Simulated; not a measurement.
Reaction (substitution at a C–O bond): `NC(F)(F)O[SiH3]` + NH₃ → `NC(N)(F)F` + `O[SiH3]`

Calculated with an electronic-structure code (gas phase, PBE0-D4/def2-TZVP geometries, no zero-point term in ΔE). CCSD(T)/CBS adds triple-zeta CCSD(T) − MP2 to the extrapolated MP2 energy (def2 sets, frozen cores). This one scheme is used for every species. Functionals use def2-TZVPP. B3LYP here is the variant with VWN-RPA as its local correlation; programs differ in this. One conformer a species, not always the lowest.

| level | ΔE (kJ/mol) | difference from CCSD(T)/CBS |
| --- | --- | --- |
| PBE-D4 | -9.8 | -1.1 |
| r2SCAN-D4 | -7.2 | 1.5 |
| B3LYP-D4 | -6.8 | 1.9 |
| ωB97X-V | -7.2 | 1.5 |
| ωB97M-V | -7.5 | 1.2 |
| PBE | -12.5 | -3.8 |
| PBE0 | -12.2 | -3.5 |
| B3LYP | -11.1 | -2.4 |
| HF/def2-TZVPP | -6.7 | 2.0 |
| MP2/def2-TZVPP | -10.9 | -2.2 |
| SCS-MP2/def2-TZVPP | -10.1 | -1.4 |
| CCSD/def2-TZVPP | -8.5 | 0.2 |
| CCSD(T)/def2-TZVPP | -8.1 | 0.6 |
| SCS-MP2/def2-QZVPP | -10.4 | -1.7 |
| HF/CBS(def2) | -5.9 | 2.8 |
| MP2/CBS(def2) | -11.5 | -2.8 |
| CCSD(T)/CBS | -8.7 | 0 |

Largest T1 diagnostic among the species: 0.012.

The D4 term adds +4.3 kJ/mol with B3LYP and +2.6 kJ/mol with PBE0; it sums over pairs of atoms, weighted by their polarisabilities, and B3LYP, whose exchange is more repulsive, gets the larger term.

CCSD(T)/CBS has its own doubt, a few kJ/mol and more with outer-core shells, so smaller differences from it don't rank the levels.

Wall times of runs on species here (4 to 11 atoms): PBE-D4/def2-TZVPP single point (4 runs), 1.1 s each; wB97X-V/def2-TZVPP single point (4 runs), 1.9 to 3.2 s each; PBE0-D4/def2-TZVP relaxation (4 runs), 2.4 to 14 s each; CCSD(T)/def2-TZVPP single point (4 runs), 1.6 to 93 s each. They ran on 2 to 4 threads of various AMD EPYC processors (where recorded). Some hosts were shared, and the program was a development build.
